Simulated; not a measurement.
An input meant for Cu(AsH3)H (CuAsH4) (charge 0, singlet; atoms displaced at random, 0.03 Å in each coordinate).

```yaml
crystal:
  periodic: [false, false, false]
  atoms:
    - {symbol: Cu, position_ang: [0.015624, 0.051121, -1.714158]}
    - {symbol: As, position_ang: [-0.009876, -0.011958, 0.669809]}
    - {symbol: H, position_ang: [0.828806, -1.056859, 1.386923]}
    - {symbol: H, position_ang: [-1.297874, -0.204551, 1.410979]}
    - {symbol: H, position_ang: [0.468212, 1.199551, 1.439301]}
    - {symbol: H, position_ang: [-0.022123, 0.009965, -3.223390]}
basis:
  gaussian: {orbitals: def2-TZVP}
magnetization: {spin_polarized: true, initial_magnetization: 1}
hamiltonian: {xc: {name: B97M-V}}
scf: {omitted_lower_state_checks: [starts]}
output: {forces: true}
```

```sh
$ dft run in.yaml --threads 4 --pin off --events-out ev --progress --plain --max-ram 3916MiB
```

Q: Predict how the program answers.

A: The input was rejected before any iteration. The number of unpaired electrons doesn't fit the electron count.
```
Error: a molecule whose nuclei and cores have a total charge of 66 cannot have a net charge of 0 together with 1 unpaired electrons
```

Cost: the run behind this (6 atoms in its input) lasted 0.05 s of wall time on 4 threads of Arm Neoverse V1. The host was shared, so the time is rough. The program was a development build.
